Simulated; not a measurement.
Computed with an electronic-structure code on PBE0-D4/def2-TZVP structures; ΔE is electronic, products minus reactants. CCSD(T)/CBS is the MP2 limit (def2-TZVPP, def2-QZVPP) plus CCSD(T) − MP2 in def2-TZVPP, frozen cores. This one scheme is used for every species. def2 core potentials past Kr. For In outer-core shells are correlated without core-valence functions, which leaves a few kJ/mol of doubt a bond. Each species was taken in one conformer, which may not be the lowest.

`CC[SiH2]F` + `[CH3][In]([NH2])[Cl]` → `C[SiH2]F` + `C[CH2][In]([NH2])[Cl]`  (redistribution)

| level | ΔE (kJ/mol) |
| --- | --- |
| MP2/def2-TZVPP | -0.8 |
| SCS-MP2/def2-TZVPP | -0.1 |

(1) What does CCSD(T)/CBS give? (An estimate is asked.)

Largest T1 diagnostic among the species: 0.013.

Answers

(1) The program gave: -1.4 kJ/mol. The listed levels differ from it by 0.6, 1.3 kJ/mol.

In def2-TZVPP, CCSD(T) changes the Hartree–Fock value by −4.1 kJ/mol (the triples alone add −0.7 kJ/mol) and MP2 changes it by −5.3 kJ/mol.

CCSD(T)/CBS has its own doubt, a few kJ/mol and more with outer-core shells, so smaller differences from it don't rank the levels.

Wall-clock times of runs on species here: PBE0-D4/def2-TZVP vibrational analysis (3 runs), 59 s to 2 min each. They ran on 2 to 4 threads of AMD EPYC 7R13 (where recorded), plus one NVIDIA H100 GPU for one of the runs. Some shared hosts and GPUs; development build.
